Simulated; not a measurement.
Ta+, 72 electrons, occupied as [Xe] 4f14 5d2.5 6s1 6d0.5 (fractional occupations, a model configuration). Method: scalar-relativistic Kohn-Sham, PBE, spin-polarised, spherical densities, finite nucleus; open shells are filled with parallel spins first (spin-orbit coupling, left out, can overturn this in heavy ions); Fermi nuclear charge, rms radius 5.3507 fm; computed with a radial shooting solver on a logarithmic mesh with Libxc functionals.

Unscreened Slater integrals over Kohn-Sham orbitals (cm^-1). They are taken over the spin-up orbitals.

integral,value
"F0(6d,6d)",28537
"F2(6d,6d)",15272
"F4(6d,6d)",10251
"F0(6d,5d)",37067
"F2(6d,5d)",7035.8
"F4(6d,5d)",3008.2
"G0(6d,5d)",1941.7
"G2(6d,5d)",2314.7
"G4(6d,5d)",1816.8
"F0(6d,6s)",35658
"G2(6d,6s)",3061.9
"F0(6d,4f)",39306
"F2(6d,4f)",2473.2
"F4(6d,4f)",1013.0
"G1(6d,4f)",824.44
"G3(6d,4f)",736.00
"G5(6d,4f)",577.38
"F0(5d,5d)",99198
"F2(5d,5d)",50666
"F4(5d,5d)",33057
"F0(5d,6s)",77198
"G2(5d,6s)",23709
"F0(5d,4f)",129610
"F2(5d,4f)",28437
"F4(5d,4f)",13204
"G1(5d,4f)",11656
"G3(5d,4f)",9709.5
"G5(5d,4f)",7452.9
"F0(6s,6s)",67622
"F0(6s,4f)",88532
"G3(6s,4f)",2945.9
"F0(4f,4f)",317540
"F2(4f,4f)",151740
"F4(4f,4f)",95379
"F6(4f,4f)",68670

Derived for the open shells (J is the average intra-shell exchange parameter used in DFT+U). 5d: Racah B = F2/49 - 5 F4/441 = 659.2 cm^-1, C = 35 F4/441 = 2624 cm^-1, C/B = 3.98, F4/F2 = 0.652, J = (F2 + F4)/14 = 5980 cm^-1. 6d: Racah B = F2/49 - 5 F4/441 = 195.5 cm^-1, C = 35 F4/441 = 813.6 cm^-1, C/B = 4.16, F4/F2 = 0.671, J = (F2 + F4)/14 = 1823 cm^-1.

Time and hardware: the calculation behind this took 0.35 s on one thread (processor not recorded).
